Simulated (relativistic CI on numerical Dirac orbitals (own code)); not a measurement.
# Fm⁴⁺ (5f10) in a crystal field

Calculated by Dirac-Coulomb-Breit CI, KLI orbitals optimised for each configuration, QED by a radiative potential, valence Slater integrals scaled by 0.8, one configuration in a parametric crystal field (own radial code).

Field parameters in Wybourne normalisation; cubic f-shell fields have B⁴₄ = √(5/14) B⁴₀ and B⁶₄ = −√(7/2) B⁶₀. The field is a parameter set, without covalency.

S is read from ⟨S²⟩ = S(S + 1).

Levels (cm⁻¹, degeneracy): 0 (2), 16 (3), 131 (1), 217 (3), 227 (3), 292 (2), 362 (3), 11791 (3), 11820 (3), 11914 (2), 11923 (3), 12794 (3).

Which field gives this pattern?
A. Oh, B40 = -2120, B60 = -2770 cm⁻¹
B. Oh, B40 = -2890, B60 = -2540 cm⁻¹
C. Oh, B40 = 1280, B60 = 530 cm⁻¹

C. Oh, B40 = 1280, B60 = 530 cm⁻¹, ground level with S = 1.77.
